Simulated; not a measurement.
Values are calculated unless marked as measured or tabulated.
Species: Bk LXXXIX. Configuration: [He] 2s2 2p5. Code: a radial shooting solver on a logarithmic mesh with Libxc functionals. Model: scalar-relativistic Kohn-Sham, PBEsol, spin-polarised, spherical densities, finite nucleus; open shells are filled with parallel spins first (spin-orbit coupling, left out, can overturn this in heavy ions); Fermi nuclear charge, rms radius 5.82 fm (estimated from 0.836 A^(1/3) + 0.57 fm).

Unscreened Slater integrals over Kohn-Sham orbitals (cm^-1). They are taken over the spin-up orbitals.

| integral | value |
|---|---|
| F0(2p,2p) | 4094000 |
| F2(2p,2p) | 1922300 |
| F0(2p,2s) | 3923000 |
| G1(2p,2s) | 2292100 |
| F0(2p,1s) | 5617500 |
| G1(2p,1s) | 1055500 |
| F0(2s,2s) | 3829600 |
| F0(2s,1s) | 5505200 |
| G0(2s,1s) | 611310 |
| F0(1s,1s) | 1.6822e+07 |

Derived for the open shells (J is the average intra-shell exchange parameter used in DFT+U). 2p: J = F2/5 = 384500 cm^-1.

The run behind this took 0.08 s (wall time) on one thread (processor not recorded).
